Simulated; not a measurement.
Input (X2C-CCSD(T)/cc-pVTZ-DK):

Input:
```yaml
crystal:
  periodic: [false, false, false]
  atoms:
    - {symbol: B, position_ang: [-0.00000000, -0.00000000, -1.23654853]}
    - {symbol: Cl, position_ang: [0.00000000, 0.00000000, 0.36369074]}
basis:
  gaussian:
    orbitals: cc-pVTZ-DK
total_charge: 1
magnetization: {spin_polarized: true, initial_magnetization: 1}
correlation: {method: ccsd_t, electrons: outside_noble_gas}
```

End of the output:

```
coupled cluster: 0.15 GiB planned
cycle   1  -6.51005817 eV  change   -3.0e-1 eV  update   6.8e-2
cycle   2  -6.68272932 eV  change   -1.7e-1 eV  update   2.3e-2
cycle   3  -6.74513892 eV  change   -6.2e-2 eV  update   1.6e-2
cycle   4  -6.73979971 eV  change    5.3e-3 eV  update   5.1e-3
cycle   5  -6.74022812 eV  change   -4.3e-4 eV  update   2.0e-3
cycle   6  -6.74099414 eV  change   -7.7e-4 eV  update   9.1e-4
cycle   7  -6.74131442 eV  change   -3.2e-4 eV  update   3.7e-4
cycle   8  -6.74139350 eV  change   -7.9e-5 eV  update   1.3e-4
cycle   9  -6.74136036 eV  change    3.3e-5 eV  update   4.5e-5
cycle  10  -6.74135678 eV  change    3.6e-6 eV  update   1.7e-5
cycle  11  -6.74135991 eV  change   -3.1e-6 eV  update   6.2e-6
perturbative correction -0.34731574 eV, -0.0127636178 hartree
Total energy: -13211.40709635 eV, -485.5102557774 hartree
Relativity: scalar
```
